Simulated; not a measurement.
Results of a calculation; reference values are marked as such.
Species: Lu31+. Configuration: [Kr] 4d4 (the NIST ground configuration). Code: a radial shooting solver on a logarithmic mesh with Libxc functionals. Model: Dirac Kohn-Sham, PBE, spin-unpolarised, spherical densities, point nucleus; open shells fill j = l - 1/2 first.

Unscreened Slater integrals over Kohn-Sham orbitals (eV). Large and small components are both included. Empty in this configuration: 4d5/2.

\begin{tabular}{lr}
integral & value \\ \hline
F0(4d3/2,4d3/2) & 53.852 \\
F2(4d3/2,4d3/2) & 27.466 \\
F0(4d3/2,4p3/2) & 53.358 \\
F2(4d3/2,4p3/2) & 27.357 \\
G1(4d3/2,4p3/2) & 33.675 \\
G3(4d3/2,4p3/2) & 21.644 \\
F0(4d3/2,4p1/2) & 54.679 \\
G1(4d3/2,4p1/2) & 35.351 \\
F0(4d3/2,4s1/2) & 54.606 \\
G2(4d3/2,4s1/2) & 27.197 \\
F0(4d3/2,4d5/2) & 53.477 \\
F2(4d3/2,4d5/2) & 27.295 \\
G2(4d3/2,4d5/2) & 27.189 \\
G4(4d3/2,4d5/2) & 18.517 \\
F0(4p3/2,4p3/2) & 53.031 \\
F2(4p3/2,4p3/2) & 27.693 \\
F0(4p3/2,4p1/2) & 54.284 \\
G2(4p3/2,4p1/2) & 27.869 \\
F0(4p3/2,4s1/2) & 54.218 \\
G1(4p3/2,4s1/2) & 36.521 \\
F0(4p3/2,4d5/2) & 53.003 \\
F2(4p3/2,4d5/2) & 27.232 \\
G1(4p3/2,4d5/2) & 33.787 \\
G3(4p3/2,4d5/2) & 21.671 \\
F0(4p1/2,4p1/2) & 55.681 \\
F0(4p1/2,4s1/2) & 55.592 \\
G1(4p1/2,4s1/2) & 37.419 \\
F0(4p1/2,4d5/2) & 54.286 \\
G3(4p1/2,4d5/2) & 22.296 \\
F0(4s1/2,4s1/2) & 55.537 \\
F0(4s1/2,4d5/2) & 54.219 \\
G2(4s1/2,4d5/2) & 27.093 \\
F0(4d5/2,4d5/2) & 53.113 \\
F2(4d5/2,4d5/2) & 27.144 \\
F4(4d5/2,4d5/2) & 18.482 \\
\end{tabular}

Run time: the calculation behind this took 0.12 s of wall time on one thread (processor not recorded).
